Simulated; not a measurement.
Effect of the nuclear size on neutral californium, [Rn] 5f10 7s2. All-electron calculation, Dirac Kohn-Sham, BLYP, spin-unpolarised, spherical densities, finite nucleus; open shells are shared between the two j in proportion to 2j + 1; Fermi nuclear charge, rms radius 5.84 fm. Program: a radial shooting solver on a logarithmic mesh with Libxc functionals. The rms radius is varied about that value; shifts are against it.

[
 {"rms radius (fm)": "4.7683", "total energy shift (eV)": "-224", "density at nucleus (e/bohr^3)": "1.175e+07", "1s1/2 shift (meV)": "-84800", "2s1/2 shift (meV)": "-15300", "6s1/2 shift (meV)": "-50.3", "6p1/2 shift (meV)": "0.085", "7s1/2 shift (meV)": "-2.30", "5f7/2 shift (meV)": "7.04", "7p1/2 (empty) shift (meV)": "1.29"},
 {"rms radius (fm)": "5.5338", "total energy shift (eV)": "-66.0", "density at nucleus (e/bohr^3)": "1.066e+07", "1s1/2 shift (meV)": "-25000", "2s1/2 shift (meV)": "-4510", "6s1/2 shift (meV)": "-14.8", "6p1/2 shift (meV)": "0.021", "7s1/2 shift (meV)": "-0.678", "5f7/2 shift (meV)": "2.08", "7p1/2 (empty) shift (meV)": "0.381"},
 {"rms radius (fm)": "5.8435", "total energy shift (eV)": "0", "density at nucleus (e/bohr^3)": "1.028e+07", "1s1/2 shift (meV)": "0.000", "2s1/2 shift (meV)": "0.000", "6s1/2 shift (meV)": "0.000", "6p1/2 shift (meV)": "0.000", "7s1/2 shift (meV)": "0.000", "5f7/2 shift (meV)": "0.000", "7p1/2 (empty) shift (meV)": "0.000"},
 {"rms radius (fm)": "6.3168", "total energy shift (eV)": "103", "density at nucleus (e/bohr^3)": "9.765e+06", "1s1/2 shift (meV)": "39200", "2s1/2 shift (meV)": "7050", "6s1/2 shift (meV)": "23.2", "6p1/2 shift (meV)": "-0.026", "7s1/2 shift (meV)": "1.06", "5f7/2 shift (meV)": "-3.25", "7p1/2 (empty) shift (meV)": "-0.595"},
 {"rms radius (fm)": "6.72", "total energy shift (eV)": "193", "density at nucleus (e/bohr^3)": "9.373e+06", "1s1/2 shift (meV)": "73300", "2s1/2 shift (meV)": "13200", "6s1/2 shift (meV)": "43.4", "6p1/2 shift (meV)": "-0.041", "7s1/2 shift (meV)": "1.98", "5f7/2 shift (meV)": "-6.09", "7p1/2 (empty) shift (meV)": "-1.11"}
]

Slopes of the eigenvalues against <r^2> in GHz/fm^2, as finite differences over the two radii next to the reference (eigenvalue slopes, not the field-shift constants of lines): 1s1/2 1670000, 2s1/2 301000, 6s1/2 991, 6p1/2 -1.21, 7s1/2 45.3, 5f7/2 -139, 7p1/2 (empty) -25.4.

Timing: 5 timed runs behind this took 0.17 to 0.2 s of wall time each (median 0.18 s), on one thread (processor not recorded).
